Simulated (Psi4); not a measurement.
Input for Psi4:
```
memory 2 GB

molecule {
-1 1
  C    -0.00058846   -0.06735310    0.13145175
  C     0.01272709    0.42165409    1.28692893
  C    -0.00916618   -0.23508926   -1.20054090
  H     0.00817204   -0.08669387    2.25254432
  H     0.90933867   -0.33006222   -1.78374476
  H    -0.93534543   -0.29851433   -1.77583821
}

set basis def2-tzvpd
set freeze_core true

energy('mp2')
print_variables()
```

Task: What does this run give for the MP2 correlation energy, nuclear repulsion energy, total energy, number of basis functions?

Result: 
- MP2 correlation energy: -0.4870 Eh
- nuclear repulsion energy: 53.3629 Eh
- total energy: -115.7551 Eh
- number of basis functions: 138
